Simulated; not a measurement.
One change: `[CH3][Ga]([SiH3])[SH]` becomes `[CH3][GaH][SiH3]`.

PBE0-D4/def2-TZVP geometries, multiplicity 1. Each molecule was computed in one conformer, which needn't be the lowest.

Scalar relativity is left out up to krypton.

```csv
property,`[CH3][Ga]([SiH3])[SH]`
LUMO energy (PBE0/def2-TZVPP) / eV,-1.47
size of the dipole moment (PBE/def2-TZVPP) / D,1.84
HOMO–LUMO gap (ωB97M-V/def2-TZVPP) / eV,9.88
HOMO energy (ωB97M-V/def2-TZVPP) / eV,-9.63
HOMO–LUMO gap (PBE0/def2-TZVPP) / eV,6.07
size of the dipole moment (B3LYP/def2-TZVPP) / D,1.85
```

(1) What does the change do to each property? (Estimate.)

Results:

(1) Computed: 
```csv
property,`[CH3][GaH][SiH3]`,shift
LUMO energy (PBE0/def2-TZVPP) / eV,-1.78,-0.31
size of the dipole moment (PBE/def2-TZVPP) / D,0.92,-0.92
HOMO–LUMO gap (ωB97M-V/def2-TZVPP) / eV,9.28,-0.60
HOMO energy (ωB97M-V/def2-TZVPP) / eV,-9.36,0.27
HOMO–LUMO gap (PBE0/def2-TZVPP) / eV,5.56,-0.51
size of the dipole moment (B3LYP/def2-TZVPP) / D,0.86,-0.99
```

With PBE0 the HOMO rises by 0.20 eV and the LUMO falls by 0.31 eV, so the gap narrows by about 0.51 eV. PBE moves the HOMO by 0.11 eV and ωB97M-V by 0.27 eV. Dipoles are sizes alone; their direction can turn.

B3LYP here is the variant with VWN-RPA as its local correlation; programs differ in this.

Positive LUMOs are unbound, so they and the gaps depend on the basis.

Wall-clock times of runs on species here (10 to 11 atoms): PBE0-D4/def2-TZVPP single point (2 runs), 3.3 to 4.9 s each on 2 to 4 threads; B97M-V/def2-TZVPP single point, 13 s on 2 threads; PBE0-D4/def2-TZVP relaxation (2 runs), 23 to 46 s each on 2 to 4 threads; PBE0-D4/def2-TZVP vibrational analysis, 2.5 min on 2 threads. The processor was Arm Neoverse V2 (where recorded). Some hosts were shared, so the times are rough. The program was a development build.
